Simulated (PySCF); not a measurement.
Highest harmonic wavenumber (cm⁻¹) of eight silicon and germanium compounds: PBE-D3(BJ) beside PBE0-D3(BJ), computed with PySCF for isolated molecules in the bases named; differences from unrounded values. The eight are the first of their class met in an unordered collection, after screening for sound electronic states; none was chosen by its value. Each level has its own optimised geometry.

| molecule | basis | PBE0-D3(BJ) | PBE-D3(BJ) | difference |
|---|---|---|---|---|
| CH10FNSi3, SMILES [Si@H](N)([SiH2]F)[SiH2]C | def2-SVP | 3692 | 3559 | -133 |
| Si(F)2(OH)(OSiH3) (F₂H₄O₂Si₂), SMILES O[Si](F)(F)O[SiH3] | def2-SVP | 3947 | 3781 | -167 |
| C₂H₈N₂Si₂, SMILES CN[Si@H]1C=N[SiH2]1 | def2-SVP | 3637 | 3515 | -122 |
| C5H12Si, SMILES C[C@@H]1C[C@@]1(C)[SiH3] | def2-SVP | 3224 | 3132 | -92 |
| Si(F)3(SiH3) (F3H3Si2), SMILES F[Si](F)(F)[SiH3] | def2-SVP | 2258 | 2192 | -66 |
| Si(F)(Br)(Me)(NH2) (CH5BrFNSi), SMILES [Si](F)(C)(N)Br | def2-SVP | 3722 | 3592 | -130 |
| C4H10Si2, SMILES C=C[Si@H]1CC[SiH2]1 | def2-SVP | 3235 | 3140 | -95 |
| C2H7ClOSi2, SMILES C=C([SiH3])[Si@H](O)Cl | def2-SVP | 3924 | 3753 | -170 |

PBE-D3(BJ) lies below PBE0-D3(BJ) in 8 and above it in 0 of the eight; the mean signed difference is -122 and the largest -170 cm⁻¹.
